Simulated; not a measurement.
Isolated molecules relaxed with PBE0-D4/def2-TZVP; ΔE leaves out vibrations. CCSD(T)/CBS is the MP2 limit (def2-TZVPP, def2-QZVPP) plus CCSD(T) − MP2 in def2-TZVPP, frozen cores. DFT in def2-TZVPP. Each species was taken in one conformer, which may not be the lowest.

`BN[SiH2]O` + `C=CB(C)[SiH3]` → `BN[SiH2]C=C` + `CB(O)[SiH3]`  (redistribution)

`BN[SiH2]O`:

Z-matrix (Å, degrees):
```
Si
N 1 1.740
O 1 1.642 2 112.8
H 1 1.479 2 109.7 3 115.3
H 1 1.481 2 105.6 3 -122.8
B 2 1.400 1 126.5 3 111.8
H 2 1.012 1 116.7 3 -68.1
H 3 0.958 1 117.8 2 -64.5
H 6 1.198 2 118.8 1 -0.3
H 6 1.198 2 119.9 1 179.9
```

`C=CB(C)[SiH3]`:

```xyz
14

C     1.498    0.615    1.690
C     0.441    0.936    0.936
B    -0.073    0.017   -0.199
C     0.866   -0.965   -0.970
Si   -2.043    0.066   -0.682
H     2.096   -0.267    1.483
H     1.794    1.198    2.558
H    -0.124    1.821    1.227
H     1.849   -1.128   -0.521
H     1.039   -0.504   -1.955
H     0.401   -1.930   -1.189
H    -2.750   -0.986    0.111
H    -2.701    1.367   -0.368
H    -2.293   -0.239   -2.121
```

`BN[SiH2]C=C`:

Cartesian coordinates in Å:
```
B -2.383 -1.159 0.164
N -0.992 -1.056 0.250
Si -0.062 0.371 0.641
C 1.081 0.831 -0.747
C 2.403 0.878 -0.596
H -3.053 -0.190 0.380
H -2.883 -2.210 -0.126
H -0.461 -1.894 0.053
H 0.791 0.120 1.835
H -1.053 1.438 0.921
H 0.664 1.074 -1.724
H 2.874 0.645 0.355
H 3.073 1.152 -1.406
```

`CB(O)[SiH3]`:

Cartesian coordinates in Å:
```
C 0.655 -1.201 0.932
B 0.065 0.185 0.514
O -0.029 1.146 1.471
Si -0.551 0.568 -1.397
H -0.066 -2.001 0.732
H 1.535 -1.443 0.325
H 0.937 -1.240 1.987
H -0.399 1.975 1.158
H -1.067 1.965 -1.535
H -1.644 -0.357 -1.813
H 0.564 0.403 -2.373
```

| species | r2SCAN energy (Eh) |
| --- | --- |
| `BN[SiH2]O` | -447.99182 |
| `C=CB(C)[SiH3]` | -433.97612 |
| `BN[SiH2]C=C` | -450.09200 |
| `CB(O)[SiH3]` | -431.88370 |

Task: Work out ΔE.

Result: ΔE = (-450.09200) + (-431.88370) − (-447.99182) − (-433.97612) = -0.00776 Eh = -4.9 kcal/mol. CCSD(T)/CBS gives -4.4 kcal/mol.

Largest T1 diagnostic among the species: 0.013.

In def2-TZVPP, CCSD(T) changes the Hartree–Fock value by −1.6 kcal/mol (the triples alone add −0.2 kcal/mol) and MP2 changes it by −0.7 kcal/mol. From PBE to PBE0 (25 % exact exchange), in def2-TZVPP and without D4, ΔE moves by +0.8 kcal/mol.

Wall-clock times of runs on species here (10 to 14 atoms): PBE0-D4/def2-TZVPP single point (4 runs), 2.7 to 5.5 s each; MP2/def2-QZVPP single point (4 runs), 18 to 43 s each; PBE0-D4/def2-TZVP relaxation (4 runs), 25 to 63 s each; PBE0-D4/def2-TZVP vibrational analysis (3 runs), 1.7 to 5 min each; CCSD(T)/def2-TZVPP single point (4 runs), 75 s to 4.9 min each. They ran on 2 to 4 threads of various Arm Neoverse and Intel Xeon processors (where recorded). Some hosts were shared, so the times are rough. The program was a development build.
